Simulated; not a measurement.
The numbers below are computed, except where a source is named.
Problem. Ionisation of neutral plutonium, [Rn] 5f6 7s2, to Pu+, [Rn] 5f6 7s1, under several functionals. Dirac Kohn-Sham, spin-unpolarised, spherical densities, finite nucleus; open shells fill j = l - 1/2 first; a radial shooting solver on a logarithmic mesh with Libxc functionals. The NIST Atomic Spectra Database gives 6.026 eV (measured). Rank these functionals by the error of their Delta-SCF ionisation energy: exchange-only LDA; BLYP; HCTH/407; SOGGA; exchange-only PBE; PBE; OLYP.

Solution. From best to worst: OLYP 5.903 eV (-0.122); SOGGA 6.213 eV (+0.188); HCTH/407 6.241 eV (+0.215); BLYP 6.263 eV (+0.237); PBE 6.301 eV (+0.275); exchange-only PBE 5.743 eV (-0.282); exchange-only LDA 5.670 eV (-0.355). Spin polarisation and multiplet splitting are left out, so open shells lie too high by an amount that depends on their filling.

Beside tabulated values, note that spin-unpolarised runs miss the spin-polarisation part of the exchange energy of open shells.

Run times: 14 timed runs behind this took 0.16 to 0.26 s of wall time each (median 0.2 s), on one thread (processor not recorded).
